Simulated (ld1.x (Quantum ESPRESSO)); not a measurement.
# Before and after: TM potential for radon (Rn)

- Element: radon (Rn)
- Generator: ld1.x (Quantum ESPRESSO) 7.5
- Type: norm-conserving Troullier–Martins (Kleinman–Bylander form)
- Functional: PBEsol
- Relativity: scalar-relativistic
- Frozen core: [Xe] 4f14 5d10
- Valence charge: 8
- Reference configuration: 6s2 6p4 (charge +2)
- Partial waves: 6s (bound): rc 1.35 bohr; 6p (bound): rc 1.65 bohr; 6d channel at 0.5 Ry: rc 1.75 bohr
- Local potential: the d channel
- Core correction: none

All-electron outer shells of the reference configuration (PBEsol, scalar-relativistic, ld1.x):

| shell | level (eV) | outermost node (bohr) | outermost maximum (bohr) |
| --- | --- | --- | --- |
| 6s | -40.63 | 0.90 | 1.62 |
| 6p | -25.01 | 1.04 | 1.98 |

Change: all radii scaled by about 1.37 (s 1.86, p 2.26, d 2.40 bohr).

Cutoffs: the cutoffs (Ry, on a coarse ladder) from which the occupation-weighted sum of valence levels, in a spherical-Bessel basis at the reference potential, stays within 10 and 1 mRy of its value at 400 Ry; they do not see the model core or the augmentation charge, which bear on the density cutoff. Errors are all-electron minus pseudo energies relative to the spin-unpolarised reference configuration.

Question: Predict the effect on cutoff, ghosts and configuration errors.

Answer: The potential gets softer (110 Ry and 200 Ry → 35 Ry and 60 Ry); the bound ghost in p, s disappears; of the 6 tests that both files solve, the error grows in 3 and shrinks in 3 by more than 15 % and 0.3 meV (median size 14.4 → 15.4 meV). A larger radius leaves more room for a smooth pseudo-wave, so fewer plane waves are needed.

| quantity | base | changed |
| --- | --- | --- |
| cutoff, loose | 110 Ry | 35 Ry |
| cutoff, tight | 200 Ry | 60 Ry |
| loose cutoff by channel (10 mRy a level) | s 50 Ry, p 40 Ry | s 30 Ry, p 15 Ry |
| bound ghosts | s, p | none |
| error for 6s2 6p6, meV [ΔE -32.21 eV] | +1.0 | +22 |
| error for 6s2 6p5, meV [ΔE -20.43 eV] | +5.1 | +12 |
| error for 6s2 6p3, meV [ΔE 29.77 eV] | -24 | -13 |
| error for 6s2 6p5.5, meV [ΔE -27.35 eV] | +3.6 | +17 |
| error for 6s2 6p2, meV [ΔE 69.44 eV] | -71 | -21 |
| error for 6s1 6p6, meV [ΔE -5.42 eV] | +32 | +1.0 |

 A true bound ghost makes a file unfit for plane-wave use even where its test errors are small: the radial tests pick states by their node count and pass the ghost by.

Timing: of two timed runs behind this, the shorter needed 2.9 s of wall time and the longer 4.8 s, on one thread (processor not recorded).
